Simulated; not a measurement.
System: C$_{2}$H$_{6}$Zn (charge 0, singlet). SMILES: [CH3][Zn][CH3]
Geometry: optimised at B3LYP-D3(BJ)/def2-TZVP.

CCSD(T) with the program in growing basis sets, 26 correlated electrons. Correlated levels leave the core frozen unless marked. Open shells are spin-unrestricted. Spin-orbit coupling is left out. Frozen are the shells of the preceding noble gas and the d and f shells that filled before the atom's block. No relativistic terms. Costs are ratios of core time to the smallest set, on shared machines of one kind, and rough; they hold the program's checks for lower states.

```
basis        functions  cost over smallest  E(corr) (Eh)  electronic atomisation energy (kcal/mol)
-----------  ---------  ------------------  ------------  ----------------------------------------
def2-SVPD          122                  1×       -0.6688                                     690.0
def2-TZVPPD        243                  9×       -0.8989                                     696.2
```

Formally CCSD grows as o²v⁴ and (T) as o³v⁴; with o = 13 and v going from 98 to 219 both grow 25-fold in the last step, while integrals and the mean field grow more slowly. That step adds 230.1 mEh of correlation energy and 6.1 kcal/mol to the atomisation energy.
